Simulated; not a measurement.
The numbers below are computed, except where a source is named.
Pu9+, 85 electrons, occupied as [Hg] 5f3 6p2 (the NIST ground configuration).

Level of theory: non-relativistic Kohn-Sham, PBE, spin-polarised, spherical densities, point nucleus; open shells are filled with parallel spins first (spin-orbit coupling, left out, can overturn this in heavy ions); relativity is left out, which matters for an element this heavy (a radial shooting solver on a logarithmic mesh with Libxc functionals).

Energy parts (hartree):
part                       energy
total                 -26993.2475
kinetic                26988.2193
electron-nucleus      -63637.3044
Hartree                10102.1238
exchange-correlation    -446.2862

Orbitals (lengths in bohr, moments of r in powers of bohr; r(max) is where P^2 peaks):
| orbital | occ. | eigenvalue (hartree) | <r^4> | r(max) | <1/r> |
|---|---|---|---|---|---|
| 1s up | 1 | -3865.134 | 3.005e-07 | 0.01068 | 93.44 |
| 1s down | 1 | -3865.130 | 3.005e-07 | 0.01068 | 93.44 |
| 2s up | 1 | -677.1200 | 0.00004687 | 0.05775 | 22.18 |
| 2s down | 1 | -677.1168 | 0.00004687 | 0.05775 | 22.18 |
| 2p up | 3 | -655.7439 | 0.00002901 | 0.04468 | 22.22 |
| 2p down | 3 | -655.7399 | 0.00002901 | 0.04468 | 22.22 |
| 3s up | 1 | -175.3078 | 0.001497 | 0.1559 | 8.749 |
| 3s down | 1 | -175.2842 | 0.001497 | 0.1559 | 8.749 |
| 3p up | 3 | -164.8066 | 0.001296 | 0.1460 | 8.715 |
| 3p down | 3 | -164.7842 | 0.001296 | 0.1460 | 8.715 |
| 3d up | 5 | -145.1875 | 0.0008235 | 0.1137 | 8.668 |
| 3d down | 5 | -145.1705 | 0.0008234 | 0.1137 | 8.668 |
| 4s up | 1 | -48.14571 | 0.02850 | 0.3390 | 3.979 |
| 4s down | 1 | -48.13375 | 0.02848 | 0.3390 | 3.979 |
| 4p up | 3 | -43.26285 | 0.02918 | 0.3355 | 3.904 |
| 4p down | 3 | -43.24996 | 0.02915 | 0.3355 | 3.905 |
| 4d up | 5 | -34.15111 | 0.02999 | 0.3226 | 3.757 |
| 4d down | 5 | -34.13620 | 0.02994 | 0.3226 | 3.757 |
| 4f up | 7 | -21.50610 | 0.02968 | 0.2725 | 3.529 |
| 4f down | 7 | -21.48499 | 0.02960 | 0.2726 | 3.530 |
| 5s up | 1 | -14.08455 | 0.4797 | 0.6924 | 1.868 |
| 5s down | 1 | -13.99930 | 0.4754 | 0.6918 | 1.872 |
| 5p up | 3 | -12.15806 | 0.5708 | 0.7120 | 1.782 |
| 5p down | 3 | -12.06822 | 0.5645 | 0.7112 | 1.787 |
| 5d up | 5 | -8.76368 | 0.8725 | 0.7596 | 1.595 |
| 5d down | 5 | -8.66264 | 0.8578 | 0.7581 | 1.602 |
| 6s up | 1 | -5.36557 | 7.457 | 1.402 | 0.8959 |
| 6s down | 1 | -5.21493 | 7.629 | 1.400 | 0.8922 |
| 5f up | 3 | -4.77947 | 2.520 | 0.8946 | 1.228 |
| 6p up | 2 | -4.70265 | 9.760 | 1.489 | 0.8363 |
| 5f down | 0 | -4.65362 | 2.483 | 0.8887 | 1.238 |
| 6p down | 0 | -4.55814 | 10.11 | 1.492 | 0.8293 |

The highest occupied level is 6p up at -127.97 eV. Virial ratio -V/T = 2.00019. Summed over all electrons, <r^2> = 31.35 bohr^2, which gives a Langevin (diamagnetic) susceptibility term of -24.8 x 10^-6 cm^3/mol. The electron density at the nucleus is 6e+05 e/bohr^3.

Time and hardware: the run behind this took 0.26 s of wall time on one thread (processor not recorded).
